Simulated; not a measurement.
Reactions of C₂H₃FSi, SMILES `FC#C[SiH3]`.

Calculated with an electronic-structure code (gas phase, PBE0-D4/def2-TZVP geometries, no zero-point term in ΔE). CBS: MP2 limit from def2 TZ/QZ plus the TZ coupled-cluster correction, frozen cores. This one scheme is used for every species. Functionals use def2-TZVPP. def2 core potentials past Kr. For Ge, Mg, Sn outer-core shells are correlated without core-valence functions, which leaves a few kJ/mol of doubt a bond. Scalar relativity is left out up to krypton. Each species was taken in one conformer, which may not be the lowest.

```csv
reaction,CCSD(T)/CBS(def2) (kJ/mol)
`FC#C[SiH3]` + H₂O → `OC#C[SiH3]` + H–F,?
`FC#C[SiH3]` + `CC[S][SnH3]` → `[SiH3][S][SnH3]` + `CCC#CF`,-49
`FC#C[SiH3]` + `N=[CH][SnH3]` → `[SiH3]/N=[CH]\[SnH3]` + `C#CF`,9
`FC#C[SiH3]` + `BC1CC1` → `[SiH3]C1CC1` + `BC#CF`,11
`FC#C[SiH3]` + `[NH2][Mg][OH]` → `[NH2][Mg][O][SiH3]` + `C#CF`,-82
`FC#C[SiH3]` + `[OH][GeH]([OH])[OH]` → `[OH][GeH]([OH])[O][SiH3]` + `C#CF`,-58
`FC#C[SiH3]` + H₂O → `O[SiH3]` + `C#CF`,-39
`FC#C[SiH3]` + `[BH2][GeH2][F]` → `[BH2][GeH2][SiH3]` + `FC#CF`,237
`FC#C[SiH3]` + H₂S → `FC#CS` + SiH₄,?
`FC#C[SiH3]` + H₂ → `C#CF` + SiH₄,?
```

Q: Fill in the missing values. (Estimate.)

A: Computed: `FC#C[SiH3]` + H₂O → `OC#C[SiH3]` + H–F: -44.0 kJ/mol; `FC#C[SiH3]` + H₂S → `FC#CS` + SiH₄: +93.6 kJ/mol; `FC#C[SiH3]` + H₂ → `C#CF` + SiH₄: +22.9 kJ/mol.

Largest T1 diagnostic: 0.015, for `[SiH3]/N=[CH]\[SnH3]`.

Wall-clock times of runs on species here (2 to 12 atoms): PBE0-D4/def2-TZVPP single point (25 runs), 0.05 to 6.5 s each; PBE0-D4/def2-TZVP vibrational analysis (22 runs), 0.15 s to 3.2 min each. They ran on 2 to 4 threads of various AMD EPYC, Arm Neoverse and Intel Xeon processors (where recorded). Some hosts were shared, and the program was a development build.
